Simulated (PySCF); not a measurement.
Species: C₂H₈GaNSi.
Geometry (PBE0-D3(BJ)/def2-SVP, Å), atoms numbered from 1 in this order:
```xyz
13
C2H8GaNSi angstrom
C      2.542   -0.664   -0.080
Si     1.437    0.051    1.239
C     -0.289    0.217    0.510
N     -1.338    0.312    0.035
Ga    -3.288    0.458   -0.834
H      3.566   -0.774    0.310
H      2.181   -1.654   -0.395
H      2.574   -0.006   -0.961
H      1.810    1.429    1.655
H      1.268   -0.833    2.423
H     -3.989    1.231    0.351
H     -3.560   -1.091   -0.984
H     -2.884    1.272   -2.126
```

Theory: PBE0-D3(BJ)/def2-SVP geometry optimisation, gas phase in PySCF 2.14.0.

Question: Which atoms are bound to Ga5, and at what distances?

Answer: 4 atoms: H11 1.579 Å, H12 1.580 Å, H13 1.580 Å, N4 2.140 Å. The nearest atom not counted as bound is C3, at 3.29 Å.

Question: List the angles at Ga5.

Answer: 
```
      angle  degrees  distance of the outer atoms (Å)
H11–Ga5–H12    118.4                             2.71
H11–Ga5–H13    118.3                             2.71
H12–Ga5–H13    118.1                             2.71
 N4–Ga5–H13     97.7                             2.83
 N4–Ga5–H11     97.7                             2.82
 N4–Ga5–H12     97.4                             2.82
```

Question: What is the shape at Ga5?

Answer: Distorted tetrahedral: angles from 97.4° to 118.4°; τ4 = (360° − α − β)/141° = 0.87 with α and β the two widest (0 for a square, 1 for a tetrahedron).

Question: What are the other bond lengths?

Answer: C1–Si2 1.863 Å; Si2–C3 1.881 Å; C3≡N4 1.155 Å; C1–H6, C1–H7, C1–H8 1.100 Å; Si2–H9, Si2–H10 1.487 Å.

Question: Give some angles away from the centre.

Answer: C1–Si2–C3 107.7°, Si2–C3–N4 178.5°, C3–N4–Ga5 179.1°.

Question: What are the rotational constants (commonest isotopes, rigid rotor)?

Answer: A = 10167, B = 598.2, C = 575.6 MHz: a near-prolate asymmetric top.

Point group: near Cs, missed by 0.27 Å at most; the miss may be what the optimiser left on a soft mode. Charge 0, singlet. PBE0-D3(BJ)/def2-SVP frequencies: not computed here.

Timing: the PBE0-D3(BJ)/def2-SVP geometry optimisation behind this (13 atoms in its input) took 68 s (wall time) on one thread of Arm Neoverse V1, with a peak memory of 0.53 GiB. The host was shared with other jobs.
